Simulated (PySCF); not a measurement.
Isomers of C5H5NSi. Level of theory: PySCF 2.14.0, PBE0-D3(BJ)/def2-SVP geometry optimisation, gas phase. One conformer each; no zero-point energy, no entropy. No frequencies were run at this level. Point groups hold within 0.08 Å.

Question: Order them by energy at this level, lowest first, and give relative energies in kcal/mol.
A. `C#C[C@@H]1C[Si@H]1C#N`
B. `C1=C(C#N)[SiH2]C=C1`
C. `[CH:1]#[C:2][SiH:3]([C:4]#[CH:5])[N:6]=[CH2:7]` with C2–Si3–N6–C7 1°

Answer: B (0.0), A (45.7), C (59.2).

As drawn, the lowest has a C≡N group and a C=C bond outside aromatic rings, which the highest lacks; the highest has a C≡C bond and a C=N bond, which the lowest lacks.

```csv
SMILES,E (Eh),E rel (kcal/mol),dipole (D),point group,"A, B, C (MHz)"
N#CC1=CC=C[SiH2]1,-537.05122,0.0,4.70,Cs,"4849, 1649, 1249"
C#C[C@@H]1C[Si@H]1C#N,-536.97838,45.7,2.88,C1,"6588, 1103, 1056"
C#C[SiH](C#C)N=C,-536.95694,59.2,1.82,C1,"2508, 1842, 1205"
```

How do the relative energies change in single points at HF/pcSseg-1 (no added dispersion term) on the same geometries?

```csv
SMILES,PBE0-D3(BJ)/def2-SVP (kcal/mol),HF/pcSseg-1 (kcal/mol),shift
N#CC1=CC=C[SiH2]1,0.0,0.0,0.0
C#C[C@@H]1C[Si@H]1C#N,45.7,42.7,-3.0
C#C[SiH](C#C)N=C,59.2,40.3,-18.9
```

Each column counts from its own lowest isomer. The lowest isomer stays, but the order above it changes; the largest shift is 18.9 kcal/mol.

Wall time of the runs with 12 atoms in the input: HF/pcSseg-1 NMR shielding (3 runs), 7.3 to 10 s each; PBE0-D3(BJ)/def2-SVP geometry optimisation (3 runs), 43 to 75 s each. They ran on one thread of various Arm Neoverse processors. The times give a sense of scale, and aren't a controlled comparison. The hosts were shared with other jobs.
